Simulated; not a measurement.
Two members of one family (Same ligands, another metal), computed with an electronic-structure code in the gas phase; def2 core potentials for Nb, Ta, no spin–orbit coupling. HOMO and LUMO are taken over both spins. Binding counts from free atoms in the multiplicity of their measured ground term, without zero-point energy. Sets without diffuse functions give affinities that are too small. The spins of the ions were chosen, not always searched. Names give formal oxidation states. A dash marks a value that wasn't run or was left out as unsound. The structures are stationary points that may keep the symmetry of their start. Remarks come from the PBE and PBE0 runs and from stability tests at other levels; not every state was tested. A HOMO above zero means that the electron is unbound at that level and held by the basis, or that self-interaction error raises the level; the energy of removing that electron tells which.

First: NbCp2(NCO)2 (doublet, charge 0, PBE-D4/def2-SVP geometry; oxidised ion singlet, reduced ion singlet).

Cartesian coordinates in Å:
```
Nb 0.0019 0.0233 -0.0587
C -1.0592 0.4267 2.0488
C -2.0527 0.5959 1.0346
C -1.6922 1.7596 0.2780
C -0.4952 2.2927 0.8207
C -0.0782 1.4642 1.9022
H -1.0739 -0.3401 2.8324
H -2.9434 -0.0247 0.8776
H -2.2220 2.1431 -0.6004
H 0.0586 3.1506 0.4228
H 0.8148 1.6118 2.5224
C 0.8623 -1.6850 1.3974
C 1.9404 -1.2284 0.5772
C 1.6452 -1.6257 -0.7711
C 0.4060 -2.3196 -0.7719
C -0.1011 -2.3419 0.5573
H 0.8053 -1.5843 2.4866
H 2.8387 -0.6965 0.9115
H 2.2505 -1.3959 -1.6551
H -0.1121 -2.6991 -1.6597
H -1.0464 -2.7944 0.8816
N -1.0801 -0.1306 -1.7908
C -1.6004 -0.1108 -2.8843
O -2.1382 -0.1123 -3.9504
N 1.3043 1.2188 -1.0916
C 2.0213 1.8746 -1.8144
O 2.7458 2.5280 -2.5026
```

| level | HOMO (eV) | LUMO (eV) | gap (eV) | vertical IE (eV) | vertical EA (eV) | binding per atom (eV) |
| --- | --- | --- | --- | --- | --- | --- |
| PBE-D4/def2-SVP | -3.86 | -3.17 | 0.70 | – | – | 5.50 |
| PBE-D4/def2-TZVP | -3.99 | -3.28 | 0.71 | 6.23 | 1.25 | 5.42 |
| r2SCAN-D4/def2-TZVP | -4.23 | -3.08 | 1.16 | – | – | 5.21 |
| PBE0-D4/def2-SVP | -5.12 | -2.35 | 2.77 | – | – | 5.33 |
| PBE0-D4/def2-TZVP | -5.19 | -2.40 | 2.79 | 6.51 | 1.22 | 5.25 |

Metal–donor distances: 10 × C 2.39 to 2.48 Å, 2 × N 2.05 Å. Remarks: HOMO above zero (-1 singlet).

Second: TaCp2(NCO)2 (doublet, charge 0, PBE-D4/def2-SVP geometry; oxidised ion singlet, reduced ion singlet).

Cartesian coordinates in Å:
```
Ta -0.015 -0.001 0.069
C 1.586 0.949 -1.439
C 2.293 0.572 -0.251
C 1.841 1.440 0.801
C 0.871 2.325 0.268
C 0.684 2.020 -1.113
H 1.758 0.534 -2.437
H 3.070 -0.196 -0.166
H 2.154 1.392 1.849
H 0.302 3.066 0.840
H 0.003 2.534 -1.802
C -0.483 -1.002 -2.054
C -1.739 -0.587 -1.498
C -1.988 -1.420 -0.355
C -0.902 -2.319 -0.206
C 0.051 -2.058 -1.237
H -0.045 -0.622 -2.981
H -2.412 0.180 -1.897
H -2.845 -1.338 0.322
H -0.778 -3.038 0.610
H 0.994 -2.594 -1.397
N 0.555 -0.932 1.805
C 0.844 -1.432 2.870
O 1.144 -1.938 3.908
N -1.458 0.963 1.162
C -2.317 1.487 1.837
O -3.166 2.014 2.489
```

Task: Estimate how these quantities change from the first to the second (second minus first).

Result: 
```csv
level,Δ HOMO (eV),Δ LUMO (eV),Δ gap (eV),Δ vertical IE (eV),Δ vertical EA (eV),Δ binding per atom (eV)
PBE-D4/def2-SVP,0.16,0.09,-0.07,–,–,0.02
PBE-D4/def2-TZVP,0.22,0.14,-0.08,-0.25,-0.12,0.03
r2SCAN-D4/def2-TZVP,0.24,0.14,-0.10,–,–,0.04
PBE0-D4/def2-SVP,0.33,0.06,-0.27,–,–,0.02
PBE0-D4/def2-TZVP,0.40,0.11,-0.29,-0.35,-0.16,0.04
```

Metal–donor distances: 10 × C 2.39 to 2.50 Å, 2 × N 2.05 Å. Remarks: HOMO above zero (-1 singlet).

Wall times with 27 atoms in the input: PBE-D4/def2-TZVP single point (6 runs), 4.1 to 12 s each; PBE-D4/def2-SVP single point (2 runs), 7 to 8 s each; PBE0-D4/def2-TZVP single point (6 runs), 3.2 to 15 s each; PBE0-D4/def2-SVP single point (2 runs), 6.5 to 10 s each; r2SCAN-D4/def2-TZVP single point (2 runs), 12 s each; PBE-D4/def2-SVP relaxation (2 runs), 76 to 91 s each. They ran on one NVIDIA H100 GPU, with 2 threads of AMD EPYC 7R13. Launch command of the longest: `dft run in.yaml --threads 2 --pin off --events-out ev --progress --plain --max-ram 32768MiB --backend cuda --devices 0, --max-vram 18GiB`. The times give a sense of scale, and aren't a controlled comparison. The hosts and some GPUs were shared, and the program was a development build.
